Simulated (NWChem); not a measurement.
|  | SMILES | formula | geometry optimised at |
|---|---|---|---|
| A | [OH][Sn][Cl] | SnHOCl, singlet | PBE0/def2-SVP |
| B | [NH]=[Mo](=[NH])([Cl])[Br] | MoN2H2BrCl | PBE0/def2-SVP |
| C | [SH][Zr]([Cl])([Cl])[Cl] | ZrHSCl3 | PBE0/def2-SVP |
| D | O[Si@@H]1C[SiH2]O1 | CH6O2Si2 | B3LYP/6-31G* (spherical d) |

Question: Rank by dipole moment, lowest first, as NWChem gives it at TPSS/def2-SVP; def2 core potentials past Kr. Flexible species stand in one conformer each, which need not be the lowest.

Answer: C (0.76 D), A (1.55 D), D (1.94 D), B (3.41 D)
